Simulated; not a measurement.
Removal energies from the radon ion Rn4+, [Hg] 6p(1/2: 2, 3/2: 0), by Delta-SCF beside the eigenvalue of the level emptied. Calculated with a radial shooting solver on a logarithmic mesh with Libxc functionals: Dirac Kohn-Sham, PBE, spin-unpolarised, spherical densities, finite nucleus; Fermi nuclear charge, rms radius of each element as measured or else 0.836 A^(1/3) + 0.57 fm. Sub-shells are occupied by j as written (lower j first in brackets).

| removed from | final configuration | Delta-SCF (eV) | -eigenvalue (eV) |
|---|---|---|---|
| 6p1/2 | [Hg] 6p(1/2: 1, 3/2: 0) | 53.509 | 47.910 |
| 6s1/2 | [Xe] 4f14 5d10 6s1 6p(1/2: 2, 3/2: 0) | 67.175 | 60.984 |
| 5d5/2 | [Xe] 4f14 5d(3/2: 4, 5/2: 5) 6s2 6p(1/2: 2, 3/2: 0) | 95.310 | 86.311 |
| 5d3/2 | [Xe] 4f14 5d(3/2: 3, 5/2: 6) 6s2 6p(1/2: 2, 3/2: 0) | 99.982 | 90.794 |

Cost: 5 timed runs behind this took 0.12 to 0.13 s of wall time each (median 0.12 s), on one thread (processor not recorded).
